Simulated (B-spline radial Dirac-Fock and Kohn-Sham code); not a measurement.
# Form factor and incoherent scattering function of Po⁹⁺

System: polonium as Po⁹⁺ in the configuration [Xe] 4f14 5d7.

The run's input, task.json:

```json
{"items": [{
  "Z": 84,
  "q": 9,
  "cfg": [[1, 0, 2], [2, 0, 2], [2, 1, 6], [3, 0, 2], [3, 1, 6], [3, 2, 10], [4, 0, 2], [4, 1, 6], [4, 2, 10], [4, 3, 14], [5, 0, 2], [5, 1, 6], [5, 2, 7]],
  "A": 209,
  "rrms": 5.5628,
  "do": ["scatter"],
  "s": [0.0, 0.05, 0.1, 0.15, 0.2, 0.25, 0.3, 0.35, 0.4, 0.45, 0.5, 0.6, 0.7, 0.8, 0.9, 1.0, 1.1, 1.2, 1.4, 1.6, 1.8, 2.0, 2.5, 3.0, 3.5, 4.0, 5.0, 6.0],
  "pz": [0, 0.1, 0.2, 0.3, 0.4, 0.5, 0.6, 0.8, 1.0, 1.2, 1.4, 1.6, 1.8, 2.0, 2.5, 3.0, 4.0, 5.0, 7.0, 10.0, 15.0, 20.0, 30.0, 40.0, 60.0, 100.0],
  "hv_scatter": [1000, 5000, 10000, 30000, 50000, 100000, 200000, 1000000]
}]}
```

Run with: `python xray_run.py task.json out`

Method: configuration-average Dirac-Fock orbitals. Computed with a radial atomic solver. f₀ is the Fourier transform of the spherical electron density, S the Waller-Hartree incoherent function, and s = sin θ/λ. The electron scattering factor follows from the Mott-Bethe formula f_e = 0.023934 Å⁻¹·(Z − f₀)/s².

```tsv
s (Å⁻¹)	f₀	S	f_e (Å)
0	75.000	0.000	–
0.05	74.584	0.373	90.148
0.1	73.368	1.432	25.448
0.15	71.445	3.015	13.356
0.2	68.953	4.922	9.003
0.25	66.057	6.971	6.871
0.3	62.921	9.040	5.606
0.35	59.699	11.068	4.748
0.4	56.512	13.040	4.112
0.45	53.450	14.959	3.611
0.5	50.571	16.833	3.200
0.6	45.444	20.437	2.563
0.7	41.118	23.780	2.095
0.8	37.431	26.784	1.742
0.9	34.209	29.433	1.471
1	31.330	31.777	1.261
1.1	28.728	33.892	1.093
1.2	26.381	35.843	0.958
1.4	22.431	39.407	0.752
1.6	19.442	42.634	0.604
1.8	17.275	45.585	0.493
2	15.708	48.278	0.409
2.5	13.060	53.808	0.272
3	10.885	57.730	0.194
3.5	8.903	60.549	0.147
4	7.313	62.706	0.115
5	5.444	65.864	0.075
6	4.571	68.052	0.053
```

f₀ starts at the number of electrons, 75, and has fallen to half at s ≈ 0.80 Å⁻¹. The sum of ⟨r²⟩ over the electrons is 22.75 bohr². For an ion f_e diverges as s goes to zero, because of the net charge.
